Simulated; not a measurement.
```yaml
crystal:
  periodic: [false, false, false]
  atoms:
    - {symbol: Al, position_ang: [-1.892046, 0.423588, 0.161329]}
    - {symbol: P, position_ang: [-1.399685, -1.684776, 1.332594]}
    - {symbol: Si, position_ang: [0.392149, -0.483596, 1.085385]}
    - {symbol: C, position_ang: [1.717031, -0.481582, -0.206795]}
    - {symbol: Si, position_ang: [0.616562, 0.939741, -0.857667]}
    - {symbol: H, position_ang: [-2.379873, 1.584266, 1.125031]}
    - {symbol: H, position_ang: [-2.490750, 0.106276, -1.273790]}
    - {symbol: H, position_ang: [-1.151205, -2.316953, 0.078826]}
    - {symbol: H, position_ang: [0.710761, 0.442083, 2.198997]}
    - {symbol: H, position_ang: [2.718139, -0.229958, 0.134131]}
    - {symbol: H, position_ang: [1.719334, -1.342148, -0.873346]}
    - {symbol: H, position_ang: [0.251270, 0.731845, -2.277880]}
    - {symbol: H, position_ang: [1.208612, 2.276412, -0.612115]}
basis:
  gaussian: {orbitals: aug-cc-pVTZ, nuclear_model: gaussian}
total_charge: 1
magnetization: {spin_polarized: true, initial_magnetization: 2}
hamiltonian: {xc: {name: B3LYP}}
output: {forces: true}
```

```sh
$ dft run in.yaml --threads 4 --pin off --events-out ev --progress --plain --max-ram 10444MiB
```

Problem. How does the program answer? (Best estimate.)

Solution. The program gave: The input was rejected before any iteration.
```
Error: a molecule whose nuclei and cores have a total charge of 70 cannot have a net charge of 1 together with 2 unpaired electrons
```

B3LYP here is the variant with VWN-RPA as its local correlation; programs differ in this.
